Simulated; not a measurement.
Reactions of C₅H₁₆GeOSi (`C[O][GeH2][CH2][Si](C)(C)C`).

Computed with an electronic-structure code on PBE0-D4/def2-TZVP structures; ΔE is electronic, products minus reactants. CCSD(T)/CBS adds triple-zeta CCSD(T) − MP2 to the extrapolated MP2 energy (def2 sets, frozen cores). This one scheme is used for every species. Functionals use def2-TZVPP. For Ga, Ge, Li outer-core shells are correlated without core-valence functions, which leaves a few kJ/mol of doubt a bond. Scalar relativity is left out up to krypton. Each species was taken in one conformer, which may not be the lowest.

```json
{"reaction": "`C[O][GeH2][CH2][Si](C)(C)C` + `C[Si](F)(F)Cl` → `C[O][GeH2][Cl]` + `C[Si](C)(C)C[Si](C)(F)F`", "PBE-D4 (eV)": "0.11", "r2SCAN-D4 (eV)": "0.11", "ωB97M-V (eV)": "0.12", "CCSD(T)/CBS(def2) (eV)": "0.18"}
{"reaction": "`C[O][GeH2][CH2][Si](C)(C)C` + H₂S → `C[O][GeH2][SH]` + tetramethylsilane", "PBE-D4 (eV)": "-0.61", "r2SCAN-D4 (eV)": "-0.63", "ωB97M-V (eV)": "-0.56", "CCSD(T)/CBS(def2) (eV)": "-0.52"}
{"reaction": "`C[O][GeH2][CH2][Si](C)(C)C` + `[F][GaH][Cl]` → `C[Si](C)(C)[CH2][Ga]([F])[Cl]` + `C[O][GeH3]`", "PBE-D4 (eV)": "-0.17", "r2SCAN-D4 (eV)": "-0.16", "ωB97M-V (eV)": "-0.12", "CCSD(T)/CBS(def2) (eV)": "-0.16"}
{"reaction": "`C[O][GeH2][CH2][Si](C)(C)C` + `C[Si](O)(F)F` → `C[O][GeH2][OH]` + `C[Si](C)(C)C[Si](C)(F)F`", "PBE-D4 (eV)": "0.63", "r2SCAN-D4 (eV)": "0.67", "ωB97M-V (eV)": "0.69", "CCSD(T)/CBS(def2) (eV)": "0.74"}
{"reaction": "`C[O][GeH2][CH2][Si](C)(C)C` + `[Li][OH]` → `[Li][O][Si](C)(C)C` + `C[O][GeH2][CH3]`", "PBE-D4 (eV)": "-1.20", "r2SCAN-D4 (eV)": "-1.36", "ωB97M-V (eV)": "-1.30", "CCSD(T)/CBS(def2) (eV)": "-1.31"}
```

Largest T1 diagnostic: 0.013, for `[F][GaH][Cl]`.

Wall times of runs on species here (3 to 24 atoms): PBE-D4/def2-TZVPP single point (15 runs), 0.2 to 11 s each on 2 to 6 threads, plus one NVIDIA H100 GPU for 5 of the runs; PBE0-D4/def2-TZVP vibrational analysis (10 runs), 2.9 s to 3.7 min each on 2 to 4 threads, plus one NVIDIA H100 GPU for one of the runs. They ran on various AMD EPYC and Intel Xeon processors (where recorded). Some hosts and some GPUs were shared, so the times are rough. The program was a development build.
